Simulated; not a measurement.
Problem. Name a neutral molecule of C, F, N, Si and H with LUMO energy (B3LYP/def2-TZVPP) between 0.15 and 0.45 eV and LUMO energy (ωB97M-V/def2-TZVPP) between 1.90 and 2.20 eV (PBE0-D4/def2-TZVP geometry).

Solution. `C[C@@H]1N[Si@@H]1F` (0.20 eV, 2.07 eV); `F[SiH]1CN1` (0.18 eV, 2.06 eV); `NC(F)[SiH3]` (0.28 eV, 2.09 eV); `FCNC[SiH3]` (0.30 eV, 2.07 eV); `CN([SiH3])CF` (0.22 eV, 2.08 eV); `C[SiH2]C(N)F` (0.29 eV, 2.04 eV). Other molecules can fit too; these were computed, each in one conformer that needn't be the lowest.

B3LYP here is the variant with VWN-RPA as its local correlation; programs differ in this.

Wall-clock times of runs on species here: PBE0-D4/def2-TZVP vibrational analysis (4 runs), 79 s to 6.8 min each. They ran on 2 to 4 threads of Arm Neoverse V1 or Arm Neoverse V2 (where recorded). Some shared hosts; development build.
